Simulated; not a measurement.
Results of a calculation; reference values are marked as such.
Question: These are the eigenvalues of the occupied orbitals of an atom or ion with whole-number occupations (hartree). Code: a radial shooting solver on a logarithmic mesh with Libxc functionals. Model: Dirac Kohn-Sham, PBEsol, spin-unpolarised, spherical densities, point nucleus.

1s1/2: -8261.261
2s1/2: -1728.748
2p1/2: -1674.044
2p3/2: -1124.557
3s1/2: -469.0148
3p1/2: -445.6017
3p3/2: -311.2137
3d3/2: -280.6426
3d5/2: -259.7393
4s1/2: -138.2803
4p1/2: -127.3261
4p3/2: -88.32933
4d3/2: -73.27107
4d5/2: -67.48186
4f5/2: -47.80673
4f7/2: -46.07412
5s1/2: -38.52794
5p1/2: -33.63767
5p3/2: -22.01120
5d3/2: -15.48954
5d5/2: -13.94317
6s1/2: -8.54793
6p1/2: -6.68008
5f5/2: -6.11391
5f7/2: -5.75462
6p3/2: -3.89850
6d3/2: -1.79021
6d5/2: -1.53374
7s1/2: -1.36680
7p1/2: -0.87291
7p3/2: -0.48105
6f5/2: -0.01895

Which element is it, and in what charge state? The configuration may be excited. Open shells, if any, fill j = l - 1/2 first.

Answer: Z = 118, oganesson, charge 0: Og in [Rn] 5f14 6d10 7s2 7p4 6f2. The list shows which subshells hold electrons but not how many an open one holds; the 1s level, -8261.3 hartree, gives Z - s = 128.5 by -(Z - s)^2/2, which with screening and relativity narrows Z to a few neighbours, and the depths of the outer levels then fix element, charge and occupations together.

Timing: the calculation behind this needed 0.27 s on one thread (processor not recorded).
